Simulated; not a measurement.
The numbers below are computed, except where a source is named.
Effect of the nuclear size on neutral berkelium, [Rn] 5f9 7s2. Level of theory: Dirac Kohn-Sham, LDA (Slater exchange, Perdew-Wang correlation), spin-unpolarised, spherical densities, finite nucleus; open shells are shared between the two j in proportion to 2j + 1; Fermi nuclear charge, rms radius 5.82 fm (a radial shooting solver on a logarithmic mesh with Libxc functionals). The rms radius is varied about that value; shifts are against it.

| rms radius (fm) | total energy shift (eV) | density at nucleus (e/bohr^3) | 1s1/2 shift (meV) | 2s1/2 shift (meV) | 6s1/2 shift (meV) | 6p1/2 shift (meV) | 7s1/2 shift (meV) | 5f7/2 shift (meV) | 7p1/2 (empty) shift (meV) |
|---|---|---|---|---|---|---|---|---|---|
| 5.0768 | -140 | 1.027e+07 | -53400 | -9510 | -30.9 | 0.274 | -1.49 | 4.38 | 0.942 |
| 5.3501 | -89.1 | 9.928e+06 | -33900 | -6040 | -19.6 | 0.172 | -0.950 | 2.78 | 0.599 |
| 5.8153 | 0 | 9.411e+06 | 0.000 | 0.000 | 0.000 | 0.000 | 0.000 | 0.000 | 0.000 |
| 6.1758 | 70.9 | 9.054e+06 | 27000 | 4800 | 15.6 | -0.132 | 0.755 | -2.21 | -0.476 |
| 7.0074 | 240 | 8.346e+06 | 91500 | 16300 | 52.8 | -0.432 | 2.55 | -7.49 | -1.61 |

Slopes of the eigenvalues against <r^2> in GHz/fm^2, as finite differences over the two radii next to the reference (eigenvalue slopes, not the field-shift constants of lines): 1s1/2 1550000, 2s1/2 276000, 6s1/2 895, 6p1/2 -7.74, 7s1/2 43.3, 5f7/2 -127, 7p1/2 (empty) -27.3.

Run times: 5 timed runs behind this took 0.36 to 0.37 s of wall time each (median 0.36 s), on one thread (processor not recorded).
